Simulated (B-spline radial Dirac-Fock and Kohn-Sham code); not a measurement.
**Energy-loss ionisation edge L2 (2p1/2) of Sn**

System: the free tin atom, configuration 1s2 2s2 2p6 3s2 3p6 3d10 4s2 4p6 4d10 5s2 5p2. Method: the first Born approximation with generalised oscillator strengths from a Dirac-Hartree-Slater potential (longitudinal and transverse terms; continuum final states only, so no white lines or fine structure). Computed with an atomic code on a B-spline grid. The edge is taken at 4156.0 eV (tabulated value).

Edge shape dσ/dE in barn per eV:

| E − edge (eV) | 60 kV, 5 mrad | 80 kV, 5 mrad | 100 kV, 10 mrad |
| --- | --- | --- | --- |
| 1 | 0.00148 | 0.00205 | 0.00992 |
| 3 | 0.00196 | 0.00272 | 0.0132 |
| 6 | 0.00241 | 0.00333 | 0.0162 |
| 10 | 0.00265 | 0.00367 | 0.0178 |
| 15 | 0.00272 | 0.00377 | 0.0183 |
| 20 | 0.00272 | 0.00376 | 0.0182 |
| 30 | 0.00272 | 0.00376 | 0.0182 |
| 40 | 0.00274 | 0.00378 | 0.0183 |
| 50 | 0.00275 | 0.00380 | 0.0184 |
| 65 | 0.00272 | 0.00377 | 0.0183 |
| 80 | 0.00267 | 0.00369 | 0.0179 |
| 100 | 0.00260 | 0.00359 | 0.0175 |
| 125 | 0.00253 | 0.00349 | 0.0170 |
| 150 | 0.00245 | 0.00339 | 0.0165 |
| 200 | 0.00230 | 0.00318 | 0.0155 |
| 250 | 0.00217 | 0.00299 | 0.0146 |
| 300 | 0.00204 | 0.00281 | 0.0137 |

For the first setting the maximum lies 50 eV above the edge. The intensity 300 eV above the edge is 74 % of the maximum.
